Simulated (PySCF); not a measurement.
## The 29-electron isoelectronic series, spin-free X2C

All values are computed (PySCF 2.14, energy differences of UHF-based or UKS calculations, no spin-orbit coupling). Each ion has its own even-tempered basis scaled to its charge (18s14p8d4f4g for the first); frozen: [Ne]. Ionisation energies in eV, correlation energies of the ion in mhartree.

```tsv
ion	configuration	UHF	MP2 (outer shells)	LDA	PBE	PBE0	r2SCAN	E_corr MP2	NIST (with spin-orbit, Breit and QED)
Tl⁵²⁺	[Ar] 3d10 4s1 (2S)	3158.5	3160.1	n/a	n/a	n/a	n/a	n/a	3164.7 ± 1.9 (s)
Pb⁵³⁺	[Ar] 3d10 4s1 (2S)	3275.4	3276.9	3283.8	3285.4	3283.1	3278.3	-880.7	3282.1 ± 2 (s)
Bi⁵⁴⁺	[Ar] 3d10 4s1 (2S)	3394.9	3396.4	3403.3	3405.0	3402.7	3397.8	-882.4	3401.8 ± 2.4 (s)
At⁵⁶⁺	[Ar] 3d10 4s1 (2S)	3641.3	3642.9	3650.1	3651.9	3649.4	3644.4	-885.1	3649 ± 3 (s)
Rn⁵⁷⁺	[Ar] 3d10 4s1 (2S)	3768.5	3770.1	3777.4	3779.3	3776.8	3771.6	-886.7	3777 ± 3 (s)
Fr⁵⁸⁺	[Ar] 3d10 4s1 (2S)	3898.3	3899.9	3907.4	3909.3	3906.7	3901.5	-888.0	3907 ± 4 (s)
Ra⁵⁹⁺	[Ar] 3d10 4s1 (2S)	4030.9	4032.5	4040.1	4042.1	4039.5	4034.2	-890.0	4040 ± 4 (s)
Ac⁶⁰⁺	[Ar] 3d10 4s1 (2S)	4166.2	4167.8	4175.6	4177.6	4174.9	4169.6	-891.2	4175 ± 4 (s)
Th⁶¹⁺	[Ar] 3d10 4s1 (2S)	4304.3	4305.9	4313.8	4315.9	4313.2	4307.7	-892.4	4313 ± 4 (s)
```

Question: Interpolate the row of Po⁵⁵⁺.

Answer: configuration [Ar] 3d10 4s1 (2S); UHF 3516.8; MP2 (outer shells) 3518.3; LDA 3525.4; PBE 3527.2; PBE0 3524.8; r2SCAN 3519.8; E_corr MP2 -883.6; NIST (with spin-orbit, Breit and QED) 3524.2 ± 2.5 (s).

Each ion has its own basis, so a series isn't perfectly smooth.

NIST values marked (s) are semi-empirical, (t) theoretical. Open shells are high-spin determinants of the terms that Hund's rules give.
